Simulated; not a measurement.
Intended: C$_{2}$H$_{9}$BS, charge -1, doublet, at the geometry of the source list (a state made from the parent by changing its charge; the spin is typed, not shown lowest) (a gas-phase anion, which may not be bound at this level), CCSD/STO-3G.

Input for the program:
Input:
```yaml
crystal:
  periodic: [false, false, false]
  atoms:
    - {symbol: B, position_ang: [1.34730000, 0.34640000, 1.03610000]}
    - {symbol: H, position_ang: [1.99600000, -0.59890000, 1.33940000]}
    - {symbol: H, position_ang: [1.67340000, 0.85920000, 0.01360000]}
    - {symbol: H, position_ang: [1.16240000, 1.10420000, 1.92870000]}
    - {symbol: C, position_ang: [-0.10590000, -1.39340000, -0.81770000]}
    - {symbol: S, position_ang: [-0.43980000, -0.40620000, 0.67400000]}
    - {symbol: C, position_ang: [-1.26640000, 1.00750000, -0.12020000]}
    - {symbol: H, position_ang: [0.46300000, -0.79850000, -1.52590000]}
    - {symbol: H, position_ang: [-0.38757000, -1.49294000, -0.94718000]}
    - {symbol: H, position_ang: [0.48310000, -2.24900000, -0.50420000]}
    - {symbol: H, position_ang: [-0.61780000, 1.42270000, -0.88580000]}
    - {symbol: H, position_ang: [-1.43840000, 1.74880000, 0.65330000]}
    - {symbol: H, position_ang: [-2.21200000, 0.68250000, -0.54200000]}
basis:
  gaussian:
    orbitals: STO-3G
total_charge: -1
magnetization: {spin_polarized: true, initial_magnetization: 1}
correlation: {method: ccsd}
```

It wrote (shortened):

```
Functional definition: HF
431 factors; integrals over basis functions are off by at most 4.4e-5 eV
mean field evaluation 1: about -13447.4784 eV, gradient 1.5e1 eV
mean field evaluation 2: about -13447.6965 eV, gradient 1.4e1 eV
mean field evaluation 4: about -13449.4909 eV, gradient 1.3e0 eV
mean field evaluation 8: about -13449.5351 eV, gradient 1.0e-2 eV
mean field evaluation 16: about -13449.2841 eV, gradient 1.3e0 eV
mean field evaluation 32: about -13448.6857 eV, gradient 6.9e-1 eV
mean field evaluation 64: about -13448.9834 eV, gradient 2.8e0 eV
mean field -13449.53357638 eV, -494.2612425108 hartree, gradient 1.8e-6 eV, S^2 0.761034; 1 other end points of the search recorded, 0 dependent functions left out
8 core orbitals not correlated
reference -13449.53357638 eV, -494.2612425108 hartree; 14, 13 occupied and 11, 12 virtual orbitals, 431 factors
second order -4.12828934 eV of doubles, -0.00000000 eV of singles
cycle   1  -5.13885538 eV  change    -1.0e0 eV  update   7.5e-2
cycle   2  -5.63883259 eV  change   -5.0e-1 eV  update   3.0e-2
cycle   3  -5.66929835 eV  change   -3.0e-2 eV  update   9.7e-3
cycle   4  -5.67369963 eV  change   -4.4e-3 eV  update   6.6e-3
cycle   5  -5.67657577 eV  change   -2.9e-3 eV  update   5.2e-3
cycle   6  -5.67769358 eV  change   -1.1e-3 eV  update   3.6e-3
cycle   7  -5.67921098 eV  change   -1.5e-3 eV  update   1.6e-3
cycle   8  -5.67998276 eV  change   -7.7e-4 eV  update   6.8e-4
cycle   9  -5.67973340 eV  change    2.5e-4 eV  update   2.2e-4
cycle  10  -5.67969483 eV  change    3.9e-5 eV  update   9.2e-5
cycle  11  -5.67970634 eV  change   -1.2e-5 eV  update   4.6e-5
cycle  12  -5.67972375 eV  change   -1.7e-5 eV  update   1.9e-5
Total energy: -13455.21330013 eV, -494.4699685088 hartree
```

Question: What went wrong, and how is it mended?

Answer: Two atoms were placed far too close. The run ends without an error, but with the wrong result: -494.46997 Eh against -497.50905 Eh for the correct input (3.04 Eh). The Hartree-Fock reference's <S^2> of 0.76 is normal for a doublet and gives no warning. Mend: move them back to a bonding distance.
```diff
-    - {symbol: H, position_ang: [-0.38757000, -1.49294000, -0.94718000]}
+    - {symbol: H, position_ang: [-1.04480000, -1.72520000, -1.24930000]}
```
